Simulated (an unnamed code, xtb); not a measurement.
One start, two levels: Ga2(mu-Cl)2H4 (intended: bonds 4 Cl–Ga, 4 Ga–H), all coordinates scaled by 1.25.

```xyz
8

Ga    -0.1079     1.4979    -1.3761
Ga     0.1003    -1.4968     1.3797
Cl    -1.8988     0.3529     0.5308
H      0.3682     3.2969    -0.8373
H     -0.6709     1.0289    -3.1695
Cl     1.9041    -0.3314    -0.5038
H      0.6774    -1.0658     3.1767
H     -0.3723    -3.2824     0.7993
```
Charge 0, spin multiplicity 1.

With GFN2-xTB in xtb 6.7.1 the first stationary point (minimum) lies 3.65 eV below the start; the intended bonds are there; point group D2h.

### Question
What does PBE-D3(BJ)/def2-TZVP, restricted in the unnamed code give from the same start?

### Answer
The same connectivity: the first stationary point (very flat minimum (lowest mode 6i cm⁻¹; its symmetry is not resolved)) lies 4.22 eV below the start; the intended bonds are there; point group D2h.
Distances (Å): Ga1–Cl3 2.383, Ga1–H4 1.560, Ga1–H5 1.560, Ga1–Cl6 2.383, Ga2–Cl3 2.383, Ga2–Cl6 2.383, Ga2–H7 1.560, Ga2–H8 1.560; angles (°): Cl3–Ga1–H4 105.9, Cl3–Ga1–H5 105.9, Cl3–Ga1–Cl6 90.6, H4–Ga1–H5 134.2, H4–Ga1–Cl6 105.9, H5–Ga1–Cl6 105.9, Cl3–Ga2–Cl6 90.6, Cl3–Ga2–H7 105.9, Cl3–Ga2–H8 105.9, Cl6–Ga2–H7 105.9, Cl6–Ga2–H8 105.9, H7–Ga2–H8 134.2, Ga1–Cl3–Ga2 89.4, Ga1–Cl6–Ga2 89.4.  Bonds are judged by distance (1.2 times the sum of covalent radii, 1.32 for bridging hydrogen, 1.5 where pieces are held stiffly; atoms across a flat four-ring of two O, N, S or halogen bridges, and doubly bridged s-block atoms, are not joined).
